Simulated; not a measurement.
Species: Pu VII. Configuration: [Rn] 5f1 6d1 (not the ground configuration). Method: scalar-relativistic Kohn-Sham, PBE, spin-polarised, spherical densities, point nucleus; open shells are filled with parallel spins first (spin-orbit coupling, left out, can overturn this in heavy ions); computed with a radial shooting solver on a logarithmic mesh with Libxc functionals.

Normalised radial functions P(r) = r R(r), r in bohr:

| r | 5d down | 6p down |
|---|---|---|
| 0.0005328 | 0.0000 | 0.0010 |
| 0.0006203 | 0.0000 | 0.0013 |
| 0.0007164 | 0.0000 | 0.0016 |
| 0.0008339 | 0.0000 | 0.0021 |
| 0.0009631 | 0.0000 | 0.0026 |
| 0.001121 | 0.0000 | 0.0033 |
| 0.001295 | 0.0001 | 0.0042 |
| 0.001507 | 0.0001 | 0.0053 |
| 0.001755 | 0.0001 | 0.0067 |
| 0.002027 | 0.0002 | 0.0084 |
| 0.002359 | 0.0003 | 0.0107 |
| 0.002725 | 0.0004 | 0.0134 |
| 0.003172 | 0.0006 | 0.0169 |
| 0.003663 | 0.0009 | 0.0211 |
| 0.004265 | 0.0014 | 0.0265 |
| 0.004965 | 0.0020 | 0.0333 |
| 0.005734 | 0.0030 | 0.0411 |
| 0.006675 | 0.0044 | 0.0510 |
| 0.007709 | 0.0064 | 0.0622 |
| 0.008975 | 0.0094 | 0.0760 |
| 0.01036 | 0.0135 | 0.0911 |
| 0.01207 | 0.0196 | 0.1090 |
| 0.01405 | 0.0284 | 0.1284 |
| 0.01622 | 0.0399 | 0.1474 |
| 0.01889 | 0.0567 | 0.1667 |
| 0.02181 | 0.0782 | 0.1823 |
| 0.02539 | 0.1082 | 0.1931 |
| 0.02932 | 0.1449 | 0.1947 |
| 0.03414 | 0.1932 | 0.1834 |
| 0.03974 | 0.2515 | 0.1548 |
| 0.0459 | 0.3144 | 0.1093 |
| 0.05343 | 0.3844 | 0.0417 |
| 0.06171 | 0.4470 | -0.0374 |
| 0.07184 | 0.4973 | -0.1274 |
| 0.08296 | 0.5155 | -0.2048 |
| 0.09658 | 0.4864 | -0.2586 |
| 0.1124 | 0.3916 | -0.2629 |
| 0.1299 | 0.2342 | -0.2075 |
| 0.1512 | 0.0040 | -0.0858 |
| 0.1746 | -0.2490 | 0.0710 |
| 0.2032 | -0.5047 | 0.2394 |
| 0.2347 | -0.6783 | 0.3510 |
| 0.2733 | -0.7275 | 0.3671 |
| 0.3181 | -0.5986 | 0.2522 |
| 0.3674 | -0.3122 | 0.0383 |
| 0.4277 | 0.1164 | -0.2356 |
| 0.4939 | 0.5619 | -0.4547 |
| 0.575 | 0.9722 | -0.5522 |
| 0.6641 | 1.2222 | -0.4661 |
| 0.7731 | 1.2939 | -0.1934 |
| 0.9 | 1.1801 | 0.1938 |
| 1.039 | 0.9568 | 0.5644 |
| 1.21 | 0.6771 | 0.8563 |
| 1.397 | 0.4328 | 0.9785 |
| 1.627 | 0.2355 | 0.9347 |
| 1.879 | 0.1148 | 0.7698 |
| 2.187 | 0.0455 | 0.5393 |
| 2.546 | 0.0148 | 0.3231 |
| 2.941 | 0.0042 | 0.1700 |
| 3.423 | 0.0009 | 0.0715 |
| 3.954 | 0.0001 | 0.0257 |
| 4.603 | 0.0000 | 0.0069 |
| 5.316 | 0.0000 | 0.0015 |
| 6.188 | 0.0000 | 0.0002 |

5d down: eigenvalue -191.75 eV, 2 radial nodes at r = 0.152, 0.412 bohr, <r> = 0.825 bohr, 90 % of the charge inside 1.19 bohr. 6p down: eigenvalue -91.955 eV, 4 radial nodes at r = 0.0578, 0.164, 0.376, 0.837 bohr, <r> = 1.55 bohr, 90 % of the charge inside 2.18 bohr.

The calculation behind this needed 0.36 s on one thread (processor not recorded).
